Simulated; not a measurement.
Cost against result

The pair of SiH4 (SMILES [SiH4], atoms 1–5) and CH2F2 (SMILES FCF, atoms 6–10), both closed shells, in one local arrangement (a lower one may exist), relaxed at PBE0-D4/def2-TZVP:

```json
{"atom": "Si1", "x (Å)": "0.1768", "y (Å)": "0.1333", "z (Å)": "-1.9356"}
{"atom": "H2", "x (Å)": "-0.2146", "y (Å)": "0.4611", "z (Å)": "-3.3313"}
{"atom": "H3", "x (Å)": "1.0365", "y (Å)": "-1.0758", "z (Å)": "-1.9399"}
{"atom": "H4", "x (Å)": "-1.0538", "y (Å)": "-0.1353", "z (Å)": "-1.1472"}
{"atom": "H5", "x (Å)": "0.9092", "y (Å)": "1.2789", "z (Å)": "-1.3447"}
{"atom": "F6", "x (Å)": "0.8109", "y (Å)": "-0.6691", "z (Å)": "1.2586"}
{"atom": "C7", "x (Å)": "-0.2213", "y (Å)": "-0.1717", "z (Å)": "1.9793"}
{"atom": "F8", "x (Å)": "-0.2084", "y (Å)": "1.1746", "z (Å)": "1.8732"}
{"atom": "H9", "x (Å)": "-1.1568", "y (Å)": "-0.5506", "z (Å)": "1.5595"}
{"atom": "H10", "x (Å)": "-0.0787", "y (Å)": "-0.4454", "z (Å)": "3.0282"}
```

Interaction energies are counterpoise-corrected; the time is that of the whole pair.

Computed with an electronic-structure code (basis: as named in each row); correlated methods freeze the cores. B3LYP uses VWN-RPA correlation. Extrapolation: Hartree–Fock as exp(−7.88 √X), correlation as X^−2.97.

Times are rough, for one single point on 4 threads of a shared host (INTEL XEON PLATINUM 8581C).

The estimate by CCSD(T) at an estimated basis limit (MP2 extrapolated from triple and quadruple zeta, plus CCSD(T) − MP2 in triple zeta) is -1.23 kcal/mol.

```csv
method,basis,time (s),interaction energy (kcal/mol),method less estimate
HF,STO-3G,under 1,0.45,1.68
PBE-D4,STO-3G,under 1,-0.70,0.53
SPW92,def2-SVP,under 1,-1.70,-0.46
B3LYP-D4,6-31G,under 1,-1.12,0.12
PBE-D4,def2-SVP,under 1,-1.30,-0.06
PBE0-D4,def2-SVP,under 1,-1.19,0.05
PBE-D4,def2-TZVPPD,1,-1.28,-0.05
revPBE-D4,def2-TZVPPD,1,-0.88,0.36
BLYP-D4,def2-TZVPPD,1,-0.88,0.36
wB97M-V,def2-SVP,2,-1.14,0.10
CCSD(T),def2-SVP,2,-0.30,0.93
PBE0-D4,def2-TZVPPD,2,-1.19,0.04
B3LYP-D4,def2-TZVPPD,2,-1.08,0.15
HSE06-D4,def2-TZVPPD,2,-1.18,0.05
r2SCAN-D4,def2-TZVPPD,2,-1.29,-0.06
B2PLYP,def2-TZVPPD,4,-0.34,0.90
B97M-V,def2-TZVPPD,4,-1.28,-0.05
wB97X-V,def2-TZVPPD,4,-1.35,-0.11
wB97M-V,def2-TZVPPD,4,-1.31,-0.07
MP2,def2-QZVPPD,12,-1.09,0.14
CCSD(T),def2-TZVPPD,76,-1.08,0.15
```

No T1 diagnostic of these runs exceeds 0.012.

Hardware used for the timed runs behind this: 4 threads of Intel Xeon Platinum 8581C. The machines were shared with other jobs. The program was a development build.
